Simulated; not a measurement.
trans-Fe(SiCl3)2(CO)4 (FeSi2C4Cl6O4). Total charge 0; singlet. Geometry PBE-D4/def2-SVP; atoms count from 1.

Cartesian coordinates in Å:
```
C 0.9348 1.4677 -0.4647
C -0.9404 -1.4674 0.4721
C -1.4059 1.0370 0.4511
C 1.3969 -1.0463 -0.4500
Cl 0.0758 1.6982 3.2924
Cl 0.7642 -1.5656 3.2691
Cl 2.9654 0.6096 2.0494
Cl -0.7200 1.5642 -3.2755
Cl -0.0841 -1.7092 -3.2881
Cl -2.9658 -0.5746 -2.0705
Fe -0.0022 -0.0015 0.0007
O 1.5302 2.4080 -0.7604
O -1.5392 -2.4035 0.7744
O -2.3048 1.6978 0.7367
O 2.2887 -1.7178 -0.7328
Si 0.9207 0.1800 2.1359
Si -0.9144 -0.1767 -2.1400
```

Single mean-field runs in def2-TZVP are fitted with def2-universal-jkfit.

Question: Estimate the Mulliken populations from the PBE0/def2-TZVP orbitals of the program.

Answer: 
```csv
atom,charge (e),d electrons
C1,0.13,–
C2,0.12,–
C3,0.12,–
C4,0.13,–
Cl5,-0.19,–
Cl6,-0.20,–
Cl7,-0.20,–
Cl8,-0.20,–
Cl9,-0.19,–
Cl10,-0.20,–
Fe11,-0.45,7.16
O12,-0.03,–
O13,-0.03,–
O14,-0.03,–
O15,-0.03,–
Si16,0.63,–
Si17,0.63,–
```
Mulliken values depend strongly on the basis.

Question: And the Mayer bond orders between heavy atoms (over 0.3)?

Answer: C1–Fe11 0.87 (1.80 Å); C2–Fe11 0.87 (1.80 Å); C3–Fe11 0.87 (1.80 Å); C4–Fe11 0.88 (1.80 Å); Fe11–Si16 0.76 (2.33 Å); Fe11–Si17 0.76 (2.33 Å); C1–O12 2.37 (1.15 Å); C2–O13 2.37 (1.15 Å); C3–O14 2.37 (1.15 Å); C4–O15 2.37 (1.15 Å); Cl5–Si16 1.14 (2.09 Å); Cl6–Si16 1.14 (2.09 Å); Cl7–Si16 1.12 (2.09 Å); Cl8–Si17 1.14 (2.09 Å); Cl9–Si17 1.14 (2.09 Å); Cl10–Si17 1.12 (2.09 Å).
